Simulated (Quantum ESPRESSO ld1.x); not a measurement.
Problem. These are the eigenvalues of the occupied orbitals of an atom or ion with whole-number occupations (eV). Calculated with ld1.x of Quantum ESPRESSO 7.5: Dirac Kohn-Sham, relativistic LDA (MacDonald-Vosko exchange, VWN5 correlation), spin-unpolarised, spherical densities, point nucleus.

orbital   eigenvalue
1s1/2    -155014.845
2s1/2     -37526.172
2p1/2     -36741.810
2p3/2     -30493.409
3s1/2     -15360.753

Which element is it, and in what charge state? The configuration may be excited. Open shells, if any, fill j = l - 1/2 first.

Solution. Z = 101, mendelevium, charge +90: Md90+ in [Ne] 3s1. The list shows which subshells hold electrons but not how many an open one holds; the 1s level, -5696.7 hartree, gives Z - s = 106.7 by -(Z - s)^2/2, which with screening and relativity narrows Z to a few neighbours, and the depths of the outer levels then fix element, charge and occupations together.

The run behind this took 0.56 s of wall time on one thread of Intel Xeon at 2.6 GHz. The host was shared with other jobs.
